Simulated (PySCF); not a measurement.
The same groups moved round the core (azulene fluoro+boryl). All species are isolated molecules in the gas phase. One relaxed conformer stands for each flexible species; it need not be the lowest. Strings in code marks are SMILES.

Delta-SCF ions had no search for a lower state. Excitations are Tamm–Dancoff values on a coarser integration grid. The basis has no diffuse functions, so Rydberg states are missing or too high.

A: `Bc1cc2ccc(F)ccc-2c1`
B: `Bc1cc2cccccc-2c1F`
C: `c1cc(c2-c1c(F)cccc2)B`
D: `c1c(c2cccc-2ccc1F)B`

### Question
Rank these by T1 excitation (TDA) (lowest first), as PBE-D3(BJ)/def2-TZVP // B3LYP-D3(BJ)/def2-SVP run with PySCF 2.14.0 gives it.

### Answer
B (1.24 eV), D (1.39 eV), A (1.63 eV), C (2.21 eV)
